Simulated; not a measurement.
Er XLII, configuration [Ne] 3s2 3p5 3d9 4f1 (not the ground configuration). All-electron calculation, Dirac Kohn-Sham, PBE, spin-unpolarised, spherical densities, point nucleus; open shells are shared between the two j in proportion to 2j + 1. Program: a radial shooting solver on a logarithmic mesh with Libxc functionals.

Radial electron density D(r) = 4 pi r^2 rho(r):

| r (bohr) | D(r) (e/bohr) |
|---|---|
| 0.0008291 | 3.992 |
| 0.001054 | 5.871 |
| 0.00134 | 8.564 |
| 0.00169 | 12.21 |
| 0.002148 | 17.40 |
| 0.002731 | 24.38 |
| 0.003472 | 33.42 |
| 0.004413 | 44.60 |
| 0.005566 | 57.05 |
| 0.007075 | 70.58 |
| 0.008995 | 82.82 |
| 0.01143 | 91.19 |
| 0.01454 | 93.46 |
| 0.01833 | 89.70 |
| 0.0233 | 83.22 |
| 0.02963 | 81.17 |
| 0.03766 | 89.61 |
| 0.04788 | 106.1 |
| 0.06038 | 117.0 |
| 0.07676 | 110.6 |
| 0.09758 | 91.67 |
| 0.124 | 82.27 |
| 0.1577 | 88.79 |
| 0.2005 | 86.62 |
| 0.2528 | 60.20 |
| 0.3214 | 26.46 |
| 0.4086 | 7.841 |
| 0.5194 | 2.092 |
| 0.6603 | 0.5046 |
| 0.8327 | 0.07231 |
| 1.059 | 0.003652 |

D(r) has 3 maxima, at r = 0.0140, 0.0628, 0.175 bohr, and minima at 0.0280, 0.123 bohr, inside which lie 2.05, 11.44 electrons.

The run behind this took 0.13 s of wall time on one thread (processor not recorded).
